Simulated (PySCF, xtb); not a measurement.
B(Me)(Et)(OH) (C3H9BO), SMILES CCB(C)O. The values are those of a single conformer.

Harmonic wavenumbers (cm⁻¹) from GFN2-xTB (xtb) at its own minimum, in rising order: 31, 102, 194, 217, 342, 363, 432, 622, 687, 732, 861, 873, 928, 993, 1015, 1087, 1186, 1236, 1274, 1340, 1391, 1413, 1480, 1496, 1501, 1515, 1516, 2949, 2988, 3009, 3018, 3024, 3031, 3037, 3041, 3587.

### Question
What does PBE-D3(BJ)/def2-SVP (PySCF) give at its own minimum? (An estimate is asked for; the answer gives what the named calculation found.)

### Answer
42, 120, 196, 218, 352, 380, 438, 579, 677, 680, 814, 837, 928, 963, 977, 1046, 1175, 1207, 1231, 1304, 1344, 1353, 1368, 1382, 1409, 1430, 1431, 2936, 2957, 2962, 3002, 3039, 3043, 3046, 3050, 3718. Paired by order, the mean absolute difference is 38 cm⁻¹ and the zero-point energies are 75.1 and 73.8 kcal/mol.
